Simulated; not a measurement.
# Two structures, one formula

Two relaxed structures of C2H5NSi, closed shell (PBE0-D4/def2-TZVP; forces vanish, vibrations not checked).

A:

```
9
angstrom
C -0.1843 1.4443 -1.1510
C -0.1712 0.6028 -0.1482
N -0.2069 -0.1497 0.7951
Si 0.8243 -1.4377 1.3441
H -0.6863 1.1827 -2.0718
H 1.2863 -1.0780 2.7047
H 0.3052 2.4038 -1.0598
H 1.9917 -1.6441 0.4462
H -0.0011 -2.6665 1.3964
```

B:

```
9
angstrom
C -0.8955 1.3872 -0.6342
C 0.3572 0.5762 -0.6457
N 0.5226 -0.4841 -0.0037
Si 0.6228 -2.0111 0.6529
H -1.2805 1.4974 -1.6529
H -1.6540 0.9221 -0.0060
H 1.1789 0.9651 -1.2611
H 1.1695 -1.5027 1.9873
H -0.6864 2.3961 -0.2648
```

Computed with an electronic-structure code (basis: def2-TZVPP); correlated methods freeze the cores. B3LYP uses VWN-RPA correlation.

(1) Which structure is lower at CCSD(T), and by how much? (Judge from chemistry; the value comes from the calculation.)

The T1 diagnostic stays at or below 0.019.

Answers

(1) The calculation gives: A, by 4.93 kcal/mol (electronic energy, against the other). By their contacts, A is C₂H₅NSi (C=C=N[SiH3]) and B is C₂H₅NSi ([CH3][CH][N][SiH]).

All methods give the same order:

| method | E(B) − E(A) (kcal/mol) |
| --- | --- |
| PBE-D4 | 2.19 |
| r2SCAN-D4 | 7.14 |
| PBE0-D4 | 4.29 |
| B3LYP-D4 | 5.54 |
| wB97M-V | 4.99 |
| HF | 12.66 |
| MP2 | 8.53 |
| CCSD | 5.35 |
| CCSD(T) | 4.93 |

Labels in which every atom is bracketed show which atoms are joined, not bond orders.

For scale, one of the runs: CCSD(T)/def2-TZVPP, 205 basis functions, launched by `dft run in.yaml --threads 2 --pin off --events-out ev --progress --plain --max-ram 4352MiB`. The run took 87 s on 2 CPU threads of an Arm Neoverse V1 (shared host), with 2.6 GiB of host memory at its peak.
